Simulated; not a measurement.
The numbers below are computed, except where a source is named.
Task: These are the eigenvalues of the occupied orbitals of an atom or ion with whole-number occupations (hartree). Level of theory: scalar-relativistic Kohn-Sham, PBE, spin-polarised, spherical densities, point nucleus (a radial shooting solver on a logarithmic mesh with Libxc functionals).

1s down: -4267.830
1s up: -4267.830
2s up: -798.6432
2s down: -798.6431
2p up: -663.1485
2p down: -663.1484
3s up: -202.2654
3s down: -202.2557
3p up: -164.6741
3p down: -164.6640
3d up: -132.1860
3d down: -132.1782
4s up: -52.16477
4s down: -52.15836
4p up: -39.89202
4p down: -39.88675
4d up: -27.57992
4d down: -27.57420
4f up: -14.53114
4f down: -14.52185
5s up: -12.24525
5s down: -12.21260
5p up: -8.46328
5p down: -8.41868
5d up: -4.49258
5d down: -4.43474
6s up: -2.61755
6s down: -2.55318
6p up: -1.69448
6p down: -1.64323
5f up: -0.97157

Which element is it, and in what charge state? The configuration may be excited. Open shells, if any, are filled with parallel spins first.

Result: Z = 92, uranium, charge +3: U3+ in [Rn] 5f3. The list shows which subshells hold electrons but not how many an open one holds; the 1s level, -4267.8 hartree, gives Z - s = 92.4 by -(Z - s)^2/2, which with screening and relativity narrows Z to a few neighbours, and the depths of the outer levels then fix element, charge and occupations together.

The calculation behind this took 0.59 s on one thread (processor not recorded).
